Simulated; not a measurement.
Species: U IV. Configuration: [Rn] 5f1 6d2 (not the ground configuration).

Calculated with a radial shooting solver on a logarithmic mesh with Libxc functionals: Dirac Kohn-Sham, PBE, spin-unpolarised, spherical densities, finite nucleus; open shells are shared between the two j in proportion to 2j + 1; Fermi nuclear charge, rms radius 5.8571 fm.

Energy parts (eV):
part                       energy
total                  -763635.90
kinetic                 933753.68
electron-nucleus      -1966415.24
Hartree                 282011.00
exchange-correlation    -12985.35

Orbitals (lengths in bohr, moments of r in powers of bohr; r(max) is where P^2 peaks):
orbital	occ.	eigenvalue (eV)	<r>	<r^2>	<r^4>	r(max)
1s1/2	2	-115678.1	0.01366	0.0002621	1.964e-07	0.008131
2s1/2	2	-21633.12	0.05656	0.003861	0.00002664	0.04858
2p1/2	2	-20883.82	0.04577	0.002657	0.00001521	0.03464
2p3/2	4	-17057.28	0.05599	0.003822	0.00002872	0.04357
3s1/2	2	-5486.379	0.1472	0.02497	0.0009473	0.1371
3p1/2	2	-5140.584	0.1382	0.02241	0.0008021	0.1268
3p3/2	4	-4259.011	0.1566	0.02853	0.001275	0.1446
3d3/2	4	-3702.909	0.1351	0.02141	0.0008072	0.1112
3d5/2	6	-3523.994	0.1405	0.02304	0.0009217	0.1159
4s1/2	2	-1422.740	0.3201	0.1158	0.01924	0.3051
4p1/2	2	-1265.958	0.3183	0.1155	0.01957	0.3009
4p3/2	4	-1036.097	0.3548	0.1430	0.02983	0.3353
4d3/2	4	-784.1374	0.3516	0.1425	0.03135	0.3231
4d5/2	6	-741.8427	0.3626	0.1513	0.03523	0.3330
4f5/2	6	-410.8879	0.3520	0.1452	0.03770	0.2834
4f7/2	8	-399.8668	0.3574	0.1495	0.03990	0.2877
5s1/2	2	-341.6223	0.6673	0.4978	0.3471	0.6344
5p1/2	2	-280.5547	0.6937	0.5403	0.4159	0.6526
5p3/2	4	-225.9714	0.7715	0.6677	0.6356	0.7239
5d3/2	4	-135.7923	0.8615	0.8419	1.064	0.7818
5d5/2	6	-127.5935	0.8885	0.8954	1.204	0.8050
6s1/2	2	-76.4357	1.438	2.303	7.484	1.335
6p1/2	2	-57.9150	1.584	2.805	11.34	1.446
6p3/2	4	-47.8633	1.781	3.545	18.10	1.621
5f5/2	0.428571	-33.3424	1.292	1.987	7.372	1.019
5f7/2	0.571429	-32.3186	1.318	2.068	8.007	1.037
6d3/2	0.8	-25.6288	2.354	6.258	59.53	2.051
6d5/2	1.2	-24.6357	2.432	6.678	67.63	2.120

The highest occupied level is 6d5/2 at -24.636 eV. Summed over all electrons, <r^2> = 57.98 bohr^2, which gives a Langevin (diamagnetic) susceptibility term of -45.9 x 10^-6 cm^3/mol. The electron density at the nucleus is 6.135e+06 e/bohr^3.

Run time: the run behind this took 0.34 s (wall time) on one thread (processor not recorded).
